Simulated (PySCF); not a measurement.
A species of formula C3H6BNO2 has this rotational fingerprint, computed with PBE0-D3(BJ)/def2-SVP geometry optimisation, gas phase in PySCF 2.14.0:

* Rotational constants: A = 3501, B = 2137, C = 1350 MHz
* Dipole components: |μa| = 0.00 D, |μb| = 1.35 D, |μc| = 0.06 D
* Inertial defect: -6.45 u·Å²
* κ: -0.27

Problem. Which candidate fits, each taken in the one conformer that was computed?
A. `[BH3-:1][N+:2]#[C:3][CH2:4][O:5][CH:6]=[O:7]` with C3–C4–O5–C6 91°, C4–O5–C6–O7 0°
B. `[CH3:1][O:2][B:3]([C:4]#[N:5])[O:6][CH3:7]` with C1–O2–B3–C4 2°, O2–B3–O6–C7 180°
C. `[NH3+:1][BH2-:2][C:3]#[C:4][C:5](=[O:6])[OH:7]` with C4–C5–O7–H 180°
D. `[N:1]#[C:2][CH2:3][CH2:4][B:5]([OH:6])[OH:7]` with C2–C3–C4–B5 179°, C3–C4–B5–O6 -1°, C4–B5–O6–H 180°, C4–B5–O7–H 0°

Solution. B. It is COB(C#N)OC, an asymmetric top. The candidates at the same level (rigid rotor, commonest isotopes):

```
               SMILES  A (MHz)  B (MHz)  C (MHz)  μa (D)  μb (D)  μc (D)  Δ (u·Å²)  point group                        rotor
[NH3+][BH2-]C#CC(=O)O     7466     1043    927.1    4.43    3.14    0.08     -6.91           Cs  near-prolate asymmetric top
           COB(C#N)OC     3501     2137     1350    0.00    1.35    0.06     -6.45     near C2v               asymmetric top
    [BH3-][N+]#CCOC=O     6332     1270     1164    5.63    3.51    0.62    -43.70           C1  near-prolate asymmetric top
           N#CCCB(O)O     8023     1125    999.1    4.58    0.34    0.05     -6.22            –  near-prolate asymmetric top
```

`[BH3-][N+]#CCOC=O` has A 81 % too high; `N#CCCB(O)O` has A 129 % too high; `[NH3+][BH2-]C#CC(=O)O` has A 113 % too high. No structure here is proved a minimum.

Time and hardware: 4 timed runs behind this (PBE0-D3(BJ)/def2-SVP geometry optimisation; inputs of 13 atoms) took 35 to 89 s of wall time each, on one thread of Arm Neoverse V1 or Arm Neoverse V2. The hosts were shared, so the times are rough.
